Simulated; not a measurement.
Reactions of CH5FO2Si, SMILES `CO[SiH](O)F`.

Gas-phase electronic energies from the program, PBE0-D4/def2-TZVP geometries. CBS: MP2 limit from def2 TZ/QZ plus the TZ coupled-cluster correction, frozen cores. This one scheme is used for every species. Functionals use def2-TZVPP. def2 core potentials past Kr. For Ge, Sn, Ti outer-core shells are correlated without core-valence functions, which leaves a few kJ/mol of doubt a bond. Scalar relativity is left out up to krypton. One conformer a species, not always the lowest.

| reaction | ωB97M-V (kJ/mol) | CCSD(T)/CBS(def2) (kJ/mol) |
| --- | --- | --- |
| `CO[SiH](O)F` + `BO` → `BO[SiH](O)F` + CH₃OH | 16 | 13 |
| `CO[SiH](O)F` + `[NH2][GeH3]` → `O[SiH](F)[NH][GeH3]` + CH₃OH | 35 | 34 |
| `CO[SiH](O)F` + H–F → `O[SiH](F)F` + CH₃OH | -41 | -39 |
| `CO[SiH](O)F` + `N[SiH2]CCl` → `CN[SiH2]CCl` + `O[SiH](O)F` | -15 | -17 |
| `CO[SiH](O)F` + CH₃NH₂ → `CN[SiH](F)OC` + H₂O | 45 | 42 |
| `CO[SiH](O)F` + `N[SiH](O)Cl` → `O[Si@H](F)N[Si@H](O)Cl` + CH₃OH | 33 | 33 |
| `CO[SiH](O)F` + `C#[C][SnH2][Cl]` → `C#C[SiH](F)OC` + `[OH][SnH2][Cl]` | 69 | 67 |
| `CO[SiH](O)F` + `C=N` → `C=N[SiH](O)F` + CH₃OH | 67 | 68 |
| `CO[SiH](O)F` + `[OH][Ti]([OH])([F])[F]` → `C[O][Ti]([OH])([F])[F]` + `O[SiH](O)F` | -15 | -20 |
| `CO[SiH](O)F` + CH₃OH → `CO[SiH](F)OC` + H₂O | -1 | -4 |

Largest T1 diagnostic: 0.023, for `[OH][Ti]([OH])([F])[F]`.

Wall times of runs on species here: PBE0-D4/def2-TZVP vibrational analysis (19 runs), 0.8 s to 5.1 min each. They ran on 2 to 4 threads of various AMD EPYC, Arm Neoverse and Intel Xeon processors (where recorded), plus one NVIDIA H100 GPU for 3 of the runs. Some shared hosts and GPUs; development build.
